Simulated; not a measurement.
Values are calculated unless marked as measured or tabulated.
All-electron atom: the beryllium ion Be+ in [He] 2p1 (not the ground configuration).

Code: a radial shooting solver on a logarithmic mesh with Libxc functionals. Model: scalar-relativistic Kohn-Sham, MS2 meta-GGA, spin-unpolarised, spherical densities, finite nucleus; meta-GGA in the generalised Kohn-Sham scheme; Fermi nuclear charge, rms radius 2.519 fm; without spin polarisation the odd electron is poorly described.

Energy parts (hartree):
total: -14.17000
kinetic: 14.11735
electron-nucleus: -31.54203
Hartree: 5.75839
exchange-correlation: -2.50370

Orbitals (lengths in bohr, moments of r in powers of bohr):
orbital  occ.  eigenvalue (hartree)   <1/r>     <r>
1s          2              -4.41994   3.680  0.4174
2p          1              -0.35462  0.5263   2.446

The highest occupied level is 2p at -9.650 eV. The density falls to 0.001 e/bohr^3 at r = 3.58 bohr. Summed over all electrons, <r^2> = 7.782 bohr^2, which gives a Langevin (diamagnetic) susceptibility term of -6.16 x 10^-6 cm^3/mol.

Empty levels of this run are not shown, since the potential may be unsettled where no density lies.

Cost: the run behind this needed 0.03 s of wall time on one thread (processor not recorded).
